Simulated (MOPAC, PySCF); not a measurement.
C$_{6}$H$_{4}$F$_{4}$Si$_{2}$, SMILES `F[Si]1(F)C=CC2=C1C=C[Si]2(F)F`, neutral singlet in the gas phase. 

Cartesian coordinates (Å):
```xyz
16

F      2.4915     1.7605    -1.3010
Si     1.9011     1.0212     0.0267
F      2.3472     1.9613     1.2818
C      2.3733    -0.7770     0.1930
C      1.1995    -1.4689     0.1812
C     -0.0535    -0.6853     0.0504
C      0.0535     0.6853    -0.0503
C     -1.1995     1.4689    -0.1812
C     -2.3733     0.7770    -0.1930
Si    -1.9011    -1.0212    -0.0267
F     -2.3473    -1.9613    -1.2817
F     -2.4915    -1.7604     1.3011
H      3.3543    -1.2625     0.2857
H      1.1453    -2.5676     0.2635
H     -1.1453     2.5676    -0.2639
H     -3.3543     1.2625    -0.2856
```
Charge 0, multiplicity 1.

All levels are single points at this geometry (PBE-D3(BJ)/def2-SVP); Pople sets use spherical d functions. Orbital energies aren't observables, and empty levels follow the basis.

PM3 in MOPAC gives HOMO (eV) = -8.81.

Estimate the HOMO (eV) from each of these levels: PBE-D3(BJ)/def2-TZVP in PySCF; B3LYP/3-21G in PySCF; B3LYP/6-31G* in PySCF; B3LYP/LANL2DZ in PySCF; BP86/6-31G* in PySCF; M06-2X/6-31G* in PySCF; PBE/6-31G* in PySCF; SVWN5/6-31G* in PySCF; HF/STO-3G in PySCF; AM1 in MOPAC; PM6 in MOPAC; PM7 in MOPAC.


| level | HOMO (eV) |
|---|---|
| PBE-D3(BJ)/def2-TZVP in PySCF | -6.07 |
| B3LYP/3-21G in PySCF | -6.70 |
| B3LYP/6-31G* in PySCF | -6.50 |
| B3LYP/LANL2DZ in PySCF | -7.20 |
| BP86/6-31G* in PySCF | -5.83 |
| M06-2X/6-31G* in PySCF | -7.90 |
| PBE/6-31G* in PySCF | -5.76 |
| SVWN5/6-31G* in PySCF | -5.95 |
| HF/STO-3G in PySCF | -6.29 |
| AM1 in MOPAC | -9.44 |
| PM6 in MOPAC | -9.18 |
| PM7 in MOPAC | -9.95 |
